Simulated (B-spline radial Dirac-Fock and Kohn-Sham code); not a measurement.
The computed values come from a radial finite-basis atomic code: Dirac-Fock (average of configuration) total-energy differences with a finite nucleus, the Breit interaction including its frequency dependence, and self-energy and vacuum-polarisation corrections. Free atoms and ions in their tabulated ground configurations, energies from the vacuum level.

**Question.** Order these levels by binding energy, lowest first.
A. Ni³⁺ 3d
B. Ru³⁺ 4d
C. Am 6p1/2
D. Ac⁺ 6p1/2
E. Pm³⁺ 5p1/2
F. Te⁺ 4d5/2

**Answer.** C (35.03 eV), D (36.69 eV), B (42.98 eV), A (55.12 eV), E (56.85 eV), F (57.77 eV).
